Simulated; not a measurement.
The numbers below are computed, except where a source is named.
All-electron atom: Fr5+ in [Hg] 6p2. Code: a radial shooting solver on a logarithmic mesh with Libxc functionals. Model: scalar-relativistic Kohn-Sham, PBE, spin-polarised, spherical densities, finite nucleus; open shells are filled with parallel spins first (spin-orbit coupling, left out, can overturn this in heavy ions); Fermi nuclear charge, rms radius 5.6951 fm.

Unscreened Slater integrals over Kohn-Sham orbitals (hartree). They are taken over the spin-up orbitals.

\begin{tabular}{lr}
integral & value \\ \hline
F0(6p,6p) & 0.46090 \\
F2(6p,6p) & 0.25560 \\
F0(6p,6s) & 0.49470 \\
G1(6p,6s) & 0.31738 \\
F0(6p,5d) & 0.55426 \\
F2(6p,5d) & 0.19512 \\
G1(6p,5d) & 0.065367 \\
G3(6p,5d) & 0.060986 \\
F0(6p,5p) & 0.56941 \\
F2(6p,5p) & 0.16407 \\
G0(6p,5p) & 0.029499 \\
G2(6p,5p) & 0.040759 \\
F0(6s,6s) & 0.54222 \\
F0(6s,5d) & 0.63320 \\
G2(6s,5d) & 0.12106 \\
F0(6s,5p) & 0.65506 \\
G1(6s,5p) & 0.057809 \\
F0(5d,5d) & 0.87820 \\
F2(5d,5d) & 0.46569 \\
F4(5d,5d) & 0.31543 \\
F0(5d,5p) & 0.95484 \\
F2(5d,5p) & 0.49553 \\
G1(5d,5p) & 0.61339 \\
G3(5d,5p) & 0.38545 \\
F0(5p,5p) & 1.0614 \\
F2(5p,5p) & 0.57373 \\
\end{tabular}

Derived for the open shells (J is the average intra-shell exchange parameter used in DFT+U). 6p: J = F2/5 = 0.05112 hartree.

Timing: the run behind this needed 0.32 s (wall time) on one thread (processor not recorded).
